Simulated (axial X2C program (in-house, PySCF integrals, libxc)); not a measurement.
What spin–orbit coupling does to TsF

All values were computed with an in-house all-electron X2C program for linear molecules (integrals from PySCF). Spin-free means the one-electron spin-free X2C Hamiltonian; two-component (2c) means X2C with spin–orbit coupling and atomic mean-field two-electron Coulomb and Gaunt terms, so the difference of the two also holds small scalar two-electron terms. Basis: Ts dyall-cv3z [14s16p11d8f1g], F dyall-av3z [7s6p3d2f] (cores contracted in-house); Gaussian nuclei, density fitting, unrestricted open shells. Masses: Ts 294 u (mass number), F 18.998 u.

Spin-free state: M_S = 0, Λ = 0 (closed shell); fragments Ts + F.

| level | Re (Å) | ωe (cm⁻¹) | De (eV) | μ (D) |
| --- | --- | --- | --- | --- |
| PBE0 | 2.101 | 560.4 | 2.904 | -3.24 |
| HF | 2.080 | 596.9 | 0.818 | -3.88 |
| MP2 | 2.099 | 566.9 | 3.183 | n/a |
| CCSD | 2.098 | 567.7 | 2.753 | n/a |
| CCSD(T) | 2.105 | 554.3 | n/a | n/a |
| BLYP | 2.152 | 508.5 | 3.294 | -3.18 |

Correlated methods: 24 electrons correlated (number of frozen shells: Ts 6 s, 5 p, 3 d, 2 f; F 1 s), 244 virtual spin orbitals or spinors in MP2, 104 natural virtuals in coupled cluster.

Dipoles are positive if F is the positive end.

Two-component determinant lowest at the distance of the search:

Ω = 0 (closed shell); fragments Ts + F.

```json
{"level": "PBE0", "Re (Å)": "2.221", "ωe (cm⁻¹)": "465.3", "De (eV)": "3.195", "μ (D)": "-5.00"}
{"level": "HF", "Re (Å)": "2.222", "ωe (cm⁻¹)": "472.8", "De (eV)": "1.298", "μ (D)": "-5.98"}
{"level": "MP2", "Re (Å)": "2.213", "ωe (cm⁻¹)": "476.9", "De (eV)": "3.415", "μ (D)": "n/a"}
{"level": "CCSD", "Re (Å)": "2.219", "ωe (cm⁻¹)": "472.2", "De (eV)": "3.046", "μ (D)": "n/a"}
{"level": "CCSD(T)", "Re (Å)": "2.222", "ωe (cm⁻¹)": "467.9", "De (eV)": "n/a", "μ (D)": "n/a"}
{"level": "BLYP", "Re (Å)": "2.273", "ωe (cm⁻¹)": "424.4", "De (eV)": "3.604", "μ (D)": "-4.86"}
```

Problem. From the two tables, how do the constants change at the CCSD(T) level (2c against spin-free)?

Solution. At the CCSD(T) level Re rises by 0.117 Å and ωe decreases by 86.4 cm⁻¹.

One determinant describes the state; a PBE0 search over occupations chose it and may have missed a lower one. The closed shell is kept restricted, so the energy runs too high when the bond is stretched far. Dissociation energies refer to the lowest single-determinant-based atoms at the same level and basis. De is not given where an atomic determinant may have missed its ground term or J level, or where the truncated virtual space spoils (T). Coupled cluster ran in a truncated set of natural virtual spinors; the MP2 energy of the rest was added. (T) has no such correction and the atoms are truncated less, which lowers De at CCSD(T) by a hundredth of an eV or more. The 2c atoms are single determinants rather than J levels; their spin–orbit lowering is only partly caught, and De is too large by that part. This holds for PBE0, BLYP. The functionals have no current-density term, which raises determinants with orbital currents, atoms included.

Timing: 10 timed runs behind this (inputs of 2 atoms) took 3.6 s to 5.1 min of wall time each (median 7.1 s), on one thread of Intel Xeon at 2.3 GHz. The hosts were shared with other jobs.
